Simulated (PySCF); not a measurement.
F₂Ga₂H₄, neutral, multiplicity 1.

```xyz
8

Ga     0.0000     0.0000     1.5097
Ga     0.0000     0.0000    -1.5097
F      0.0000     1.2413     0.0000
H      1.4386     0.0000     2.1033
H     -1.4386     0.0000     2.1033
F      0.0000    -1.2413     0.0000
H      1.4386     0.0000    -2.1033
H     -1.4386     0.0000    -2.1033
```

Coordinates come from a B3LYP-D3(BJ)/def2-SVP optimisation. The isomer is the one that the SMILES or the coordinates give; other isomers of the formula were not compared.

Calculation: PBE0/pcSseg-1 (PySCF). Non-relativistic, no solvent.

Q: Give the absolute GIAO shielding of each atom: isotropic value and principal components (ppm). (The exact figures need the calculation; the answer reports its results.)

A: 
```
atom  σ(iso)     σ11     σ22     σ33   span
----  ------  ------  ------  ------  -----
Ga1   1488.9  1248.4  1316.4  1901.9  653.5
Ga2   1488.9  1248.4  1316.4  1901.9  653.5
F3     358.1   224.3   394.9   455.2  231.0
H4      26.1    20.3    20.6    37.5   17.2
H5      26.1    20.3    20.6    37.5   17.2
F6     358.1   224.3   394.9   455.2  231.0
H7      26.1    20.3    20.6    37.5   17.2
H8      26.1    20.3    20.6    37.5   17.2
```
